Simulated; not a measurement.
Results of a calculation; reference values are marked as such.
Species: Bk2+. Configuration: [Hg] 5f11 6p4 (not the ground configuration). Level of theory: Dirac Kohn-Sham, BLYP, spin-unpolarised, spherical densities, finite nucleus; open shells fill j = l - 1/2 first; Fermi nuclear charge, rms radius 5.82 fm (estimated from 0.836 A^(1/3) + 0.57 fm) (a radial shooting solver on a logarithmic mesh with Libxc functionals).

Unscreened Slater integrals over Kohn-Sham orbitals (eV). Large and small components are both included. Empty in this configuration: 7s1/2.

integral,value
"F0(5f7/2,5f7/2)",18.932
"F2(5f7/2,5f7/2)",9.0502
"F4(5f7/2,5f7/2)",5.8036
"F6(5f7/2,5f7/2)",4.2251
"F0(5f7/2,5f5/2)",19.318
"F2(5f7/2,5f5/2)",9.2598
"F4(5f7/2,5f5/2)",5.9465
"G2(5f7/2,5f5/2)",9.2463
"G4(5f7/2,5f5/2)",5.9398
"G6(5f7/2,5f5/2)",4.3277
"F0(5f7/2,6p3/2)",15.350
"F2(5f7/2,6p3/2)",6.7282
"G2(5f7/2,6p3/2)",4.6648
"G4(5f7/2,6p3/2)",3.3638
"F0(5f7/2,6p1/2)",17.152
"G4(5f7/2,6p1/2)",4.4385
"F0(5f7/2,7s1/2)",8.9886
"G3(5f7/2,7s1/2)",0.72805
"F0(5f5/2,5f5/2)",19.722
"F2(5f5/2,5f5/2)",9.4910
"F4(5f5/2,5f5/2)",6.1062
"F0(5f5/2,6p3/2)",15.543
"F2(5f5/2,6p3/2)",6.6954
"G2(5f5/2,6p3/2)",4.4848
"G4(5f5/2,6p3/2)",3.2589
"F0(5f5/2,6p1/2)",17.418
"G2(5f5/2,6p1/2)",6.1502
"F0(5f5/2,7s1/2)",9.0307
"G3(5f5/2,7s1/2)",0.66378
"F0(6p3/2,6p3/2)",13.786
"F2(6p3/2,6p3/2)",7.5124
"F0(6p3/2,6p1/2)",14.820
"G2(6p3/2,6p1/2)",7.4678
"F0(6p3/2,7s1/2)",8.6883
"G1(6p3/2,7s1/2)",1.2194
"F0(6p1/2,6p1/2)",16.243
"F0(6p1/2,7s1/2)",8.8770
"G1(6p1/2,7s1/2)",0.65767
"F0(7s1/2,7s1/2)",7.2308

Run time: the run behind this took 0.22 s (wall time) on one thread (processor not recorded).
